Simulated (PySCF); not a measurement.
CH2Cl5Si2, charge -1, singlet, at a GFN2-xTB geometry of the parent state (a state made from the parent by changing its charge) (in this run its highest filled SCF level lies above zero, so its values depend strongly on the basis, on diffuse functions most of all); DF-PBE0/3-21G in PySCF.

The PySCF input:
```python
from pyscf import gto, scf, dft

mol = gto.Mole()
mol.atom = '''
    Cl    3.415259   -1.344099   -0.270851
    Si    1.746699   -0.280880   -0.751863
    Cl    1.944996    1.609558   -0.040479
    C     0.240155   -1.158869    0.052580
    Si   -1.358186   -0.126080    0.188537
    Cl   -1.198502    1.186959    1.710293
    Cl   -2.914728   -1.364568    0.550883
    Cl   -1.685546    0.865180   -1.536839
    H     0.033142   -2.072810   -0.503208
    H     0.541630   -1.478046    1.053182
'''
mol.basis = '3-21g'
mol.charge = -1
mol.spin = 0
mol.verbose = 4
mol.build()

mf = dft.RKS(mol)
mf.xc = 'pbe0'
mf = mf.density_fit(auxbasis='def2-universal-jkfit')
mf.kernel()
mf.analyze()
```

Question: Predict the main parts of the log of this PySCF run.

Answer: 
```
PySCF version 2.14.0

[INPUT] verbose = 4
[INPUT] num. atoms = 10
[INPUT] num. electrons = 122
[INPUT] charge = -1
[INPUT] spin (= nelec alpha-beta = 2S) = 0
[INPUT] symmetry False subgroup None
[INPUT] Mole.unit = angstrom
[INPUT] Symbol           X                Y                Z      unit          X                Y                Z       unit  Magmom
[...]
nuclear repulsion = 1036.54306176502
number of shells = 58
number of NR pGTOs = 210
number of NR cGTOs = 104
basis = 3-21g
ecp = {}

******** <class 'pyscf.df.df_jk.DFRKS'> ********
method = DFRKS
initial guess = minao
damping factor = 0
level_shift factor = 0
DIIS = <class 'pyscf.scf.diis.CDIIS'>
diis_start_cycle = 1
diis_space = 8
diis_damp = 0
SCF conv_tol = 1e-09
SCF conv_tol_grad = None
SCF max_cycles = 50
direct_scf = False
XC library pyscf.dft.libxc version 7.1.2
    S. Lehtola, C. Steigemann, M. J. T. Oliveira, and M. A. L. Marques,  SoftwareX 7, 1–5 (2018)
XC functionals = pbe0
    C. Adamo and V. Barone,  J. Chem. Phys. 110, 6158 (1999)
    M. Ernzerhof and G. E. Scuseria,  J. Chem. Phys. 110, 5029 (1999)
radial grids:
    Treutler-Ahlrichs [JCP 102, 346 (1995); DOI:10.1063/1.469408] (M4) radial grids

becke partition: Becke, JCP 88, 2547 (1988); DOI:10.1063/1.454033
pruning grids: <function nwchem_prune>
grids dens level: 3
symmetrized grids: False
atomic radii adjust function: <function treutler_atomic_radii_adjust>
small_rho_cutoff = 0
Set gradient conv threshold to 3.16228e-05
Initial guess from minao.
tot grids = 166496
******** <class 'pyscf.df.df.DF'> ********
auxbasis = def2-universal-jkfit
init E= -2903.34816342011
[...]
cycle= 1 E= -2904.01602088911  delta_E= -0.668  |g|= 0.564  |ddm|= 3.83
[...]
cycle= 2 E= -2904.01753633714  delta_E= -0.00152  |g|= 0.583  |ddm|= 2.34
[...]
cycle= 3 E= -2904.12454692072  delta_E= -0.107  |g|= 0.0367  |ddm|= 1.28
[...]
cycle= 4 E= -2904.12493307619  delta_E= -0.000386  |g|= 0.0166  |ddm|= 0.106
[...]
cycle= 5 E= -2904.1250210455  delta_E= -8.8e-05  |g|= 0.00343  |ddm|= 0.0487
[...]
cycle= 6 E= -2904.12502500505  delta_E= -3.96e-06  |g|= 0.00105  |ddm|= 0.0105
[...]
cycle= 7 E= -2904.12502539412  delta_E= -3.89e-07  |g|= 0.000314  |ddm|= 0.0035
[...]
cycle= 8 E= -2904.12502544723  delta_E= -5.31e-08  |g|= 6.45e-05  |ddm|= 0.00225
[...]
cycle= 9 E= -2904.12502545151  delta_E= -4.28e-09  |g|= 2.6e-05  |ddm|= 0.000857
[...]
cycle= 10 E= -2904.12502545208  delta_E= -5.63e-10  |g|= 6.7e-06  |ddm|= 0.00028
[...]
Extra cycle  E= -2904.12502545211  delta_E= -3.82e-11  |g|= 5.53e-06  |ddm|= 8.06e-05
converged SCF energy = -2904.12502545211
**** SCF Summaries ****
Total Energy =                       -2904.125025452114642
Nuclear Repulsion Energy =            1036.543061765018365
One-electron Energy =                -6101.373831460816291
Two-electron Energy =                 2160.705744243683512
Two-electron Coulomb Energy =         2349.127193279175117
DFT Exchange-Correlation Energy =     -188.421449035491378
HOMO-LUMO gap [eV] =                     2.572255748816504
**** MO energy ****
[...]
 ** Mulliken pop on meta-lowdin orthogonal AOs  **
 ** Mulliken pop  **
 ** Mulliken atomic charges  **
charge of    0Cl =     -0.36902
charge of    1Si =      0.09415
charge of    2Cl =     -0.35771
charge of    3C =     -0.66255
charge of    4Si =      0.81604
charge of    5Cl =     -0.25129
charge of    6Cl =     -0.28324
charge of    7Cl =     -0.23918
charge of    8H =      0.13945
charge of    9H =      0.11335

WARN: System has nonzero charge -1; the dipole moment is origin-dependent.
Location of origin: [0. 0. 0.]

Dipole moment(X, Y, Z, Debye): -6.54274, -1.01166,  3.08633
```
